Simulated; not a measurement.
System: C$_{3}$H$_{8}$O, charge 0, singlet. C3H8O (SMILES CCCO).
B3LYP-D3(BJ)/def2-TZVP minimum from the program:
```xyz
12

C     -1.8645    -0.1931    -0.3023
C     -0.5633    -0.0415     0.4803
C      0.6470     0.0514    -0.4275
O      1.8098     0.1901     0.3857
H     -1.8566    -1.0970    -0.9161
H     -2.0299     0.6578    -0.9677
H     -2.7210    -0.2579     0.3699
H     -0.5982     0.8550     1.1046
H     -0.4258    -0.8898     1.1558
H      0.5406     0.9120    -1.1014
H      0.7147    -0.8511    -1.0496
H      2.5829     0.2497    -0.1841
```

Property: enthalpy of formation at 298 K (by atomisation, with harmonic B3LYP-D3(BJ) thermal terms and the atoms' measured values of the G2/97 table; no spin-orbit terms), in kcal/mol. Open shells are spin-unrestricted; no spin-orbit coupling. CBS(X,Y): correlation extrapolated as X^-3, Hartree-Fock from the larger set. A bracket is a step between two methods taken in the basis named. Functionals run without relativity, which enters their misses. Double hybrids freeze cores in their MP2 part. 'core' is core correlation in cc-pwCVTZ, 'X2C' scalar relativity in cc-pVTZ-DK, both at CCSD(T). Where a partner has so few electrons that a lower coupled-cluster level is exact, that level stands in.

Measured: -61.0 kcal/mol, -255.1 kJ/mol (CRC Handbook, as tabulated in the package chemicals); atomic spin-orbit terms, which the calculations lack, would raise the computed values.

**Question.** How far off this value is PBE/def2-TZVPD, in which direction, and which of these levels come nearer: B3LYP/def2-TZVPD, PBE0/def2-TZVPD, wB97M-V/def2-TZVPD, B2PLYP/def2-TZVPD, CCSD(T)/CBS(cc-pVTZ,cc-pVQZ) + core + X2C, CCSD(T)/CBS(cc-pVTZ,cc-pVQZ) + [CCSDT(Q) - CCSD(T)]/cc-pVDZ + core + X2C?

**Answer.** PBE gives -73.8 kcal/mol, 12.8 kcal/mol below it. Errors of the others: B3LYP/def2-TZVPD 8.9; PBE0/def2-TZVPD 2.5; wB97M-V/def2-TZVPD 0.9; B2PLYP/def2-TZVPD 16.1; CCSD(T)/CBS(cc-pVTZ,cc-pVQZ) + core + X2C -1.2; CCSD(T)/CBS(cc-pVTZ,cc-pVQZ) + [CCSDT(Q) - CCSD(T)]/cc-pVDZ + core + X2C -1.8 kcal/mol. Nearer than PBE: B3LYP/def2-TZVPD, PBE0/def2-TZVPD, wB97M-V/def2-TZVPD, CCSD(T)/CBS(cc-pVTZ,cc-pVQZ) + core + X2C, CCSD(T)/CBS(cc-pVTZ,cc-pVQZ) + [CCSDT(Q) - CCSD(T)]/cc-pVDZ + core + X2C.
